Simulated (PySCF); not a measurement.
Predicted microwave data (PySCF, PBE0-D3(BJ)/def2-SVP geometry optimisation, gas phase, def2 core potentials past Kr) for one isomer of C4H11Bi:

```
Rotational constants : A = 4308, B = 1270, C = 1270 MHz
Dipole components    : |μa| = 0.60 D, |μb| = 0.06 D, |μc| = 0.81 D
Inertial defect      : -117.09 u·Å²
κ                    : -1.00
```

Problem. Which candidate fits, each taken in the one conformer that was computed?
A. BiMe2Et, `C[CH2][Bi]([CH3])[CH3]`
B. BiH2(tBu) (`[C]([BiH2])(C)(C)C`)

Solution. B. It is [H][Bi]([H])[C](C)(C)C. The candidates at the same level (rigid rotor, commonest isotopes):

| SMILES | A (MHz) | B (MHz) | C (MHz) | μa (D) | μb (D) | μc (D) | Δ (u·Å²) | point group | rotor |
| --- | --- | --- | --- | --- | --- | --- | --- | --- | --- |
| [H][Bi]([H])[C](C)(C)C | 4308 | 1270 | 1270 | 0.60 | 0.06 | 0.81 | -117.09 | near Cs | – |
| C[CH2][Bi]([CH3])[CH3] | 3173 | 1700 | 1579 | 0.10 | 0.10 | 0.12 | -136.53 | C1 | asymmetric top |

`C[CH2][Bi]([CH3])[CH3]` has B 34 % too high. No structure here is proved a minimum.

Of two timed runs behind this (PBE0-D3(BJ)/def2-SVP geometry optimisation; inputs of 16 atoms), the shorter took 49 s of wall time and the longer 3.1 min, on one thread of Arm Neoverse V1 or Arm Neoverse V2. The hosts were shared with other jobs, which can slow a run.
